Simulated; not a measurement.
Wavefunction ladder for `[OH][SnH]1[CH2][SiH2]1`

Cartesian coordinates in Å:
```
O -1.692 1.461 -1.228
Sn -0.261 1.181 0.101
C 1.010 -0.523 -0.517
Si 0.132 -1.075 1.042
H -2.512 1.036 -0.965
H 0.526 2.672 0.279
H 2.089 -0.388 -0.469
H 0.704 -1.007 -1.443
H -0.925 -2.109 0.917
H 0.928 -1.248 2.282
```

Total charge 0; spin multiplicity 1. Correlated methods include outer-core shells of Sn, which these sets cover unevenly. Sn: def2 effective core potential. The geometry is a stationary point of PBE0-D4/def2-TZVP. It is one conformer, not always the lowest. Frozen core, restricted reference.

```
     basis     HF (Eh)  MP2 corr.
  def2-SVP  -618.25851   -0.54297
def2-TZVPP  -618.51943   -0.87077
def2-QZVPP  -618.53614   -1.12436
```

Task: Estimate the CCSD correlation energy and the (T) correction in each basis where they were run (hartree).

Result: 
| basis | CCSD corr. | (T) |
| --- | --- | --- |
| def2-SVP | -0.58851 | -0.01841 |
| def2-TZVPP | -0.89547 | -0.03430 |

Wall times of runs on this molecule (10 atoms): PBE0-D4/def2-SVP single point, 1.2 s; PBE0-D4/def2-QZVPP single point, 7.5 s; MP2/def2-QZVPP single point, 18 s; PBE0-D4/def2-TZVP vibrational analysis, 2.2 min. They ran on 4 threads of Arm Neoverse V1. The hosts were shared with other jobs. The program was a development build.
